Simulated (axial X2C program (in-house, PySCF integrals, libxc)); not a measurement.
What spin–orbit coupling does to HAt

Computed with an axial X2C code built on PySCF integrals. Spin-free means the one-electron spin-free X2C Hamiltonian; two-component (2c) means X2C with spin–orbit coupling and atomic mean-field two-electron Coulomb and Gaunt terms, so the difference of the two also holds small scalar two-electron terms. Basis: At dyall-v3z [12s14p10d5f], H dyall-v3z [6s2p1d] (cores contracted in-house); Gaussian nuclei, density fitting, unrestricted open shells. Masses: At 209.987 u, H 1.008 u.

Spin-free state: M_S = 0, Λ = 0 (closed shell); fragments At + H.

```json
{"level": "PBE0", "Re (Å)": "1.697", "ωe (cm⁻¹)": "2179.7", "De (eV)": "3.068", "μ (D)": "0.12"}
{"level": "HF", "Re (Å)": "1.683", "ωe (cm⁻¹)": "2282.2", "De (eV)": "1.968", "μ (D)": "0.16"}
{"level": "MP2", "Re (Å)": "1.679", "ωe (cm⁻¹)": "2246.2", "De (eV)": "3.048", "μ (D)": "n/a"}
{"level": "r2SCAN0", "Re (Å)": "1.690", "ωe (cm⁻¹)": "2213.6", "De (eV)": "3.035", "μ (D)": "0.16"}
{"level": "B3LYP", "Re (Å)": "1.705", "ωe (cm⁻¹)": "2135.0", "De (eV)": "3.098", "μ (D)": "0.08"}
```

Correlated methods: 18 electrons correlated (number of frozen shells: At 5 s, 4 p, 2 d, 1 f; H none), 146 virtual spin orbitals or spinors in MP2.

Dipoles are positive if H is the positive end.

Two-component determinant lowest at the distance of the search:

Ω = 0 (closed shell); fragments At + H.

```
  level  Re (Å)  ωe (cm⁻¹)  De (eV)  μ (D)
   PBE0   1.729     2008.9    2.371  -0.15
     HF   1.712     2120.7    1.242  -0.14
    MP2   1.704     2104.8    2.330    n/a
r2SCAN0   1.719     2053.0    2.434  -0.10
  B3LYP   1.740     1950.1    2.389  -0.21
```

From the two tables, how do the constants change at the MP2 level (2c against spin-free)?

At the MP2 level Re increases by 0.025 Å and ωe goes down by 141.4 cm⁻¹; De changes by -0.718 eV.

One determinant describes the state; a PBE0 search over occupations chose it and may have missed a lower one. The closed shell is kept restricted, so the energy runs too high when the bond is stretched far. Dissociation energies refer to the lowest single-determinant-based atoms at the same level and basis. Without a current term, density functionals place determinants with orbital angular momentum somewhat too high.

Timing: 10 timed runs behind this (inputs of 2 atoms) took 1.6 to 6.4 s of wall time each (median 3.6 s), on one thread (processor not recorded).
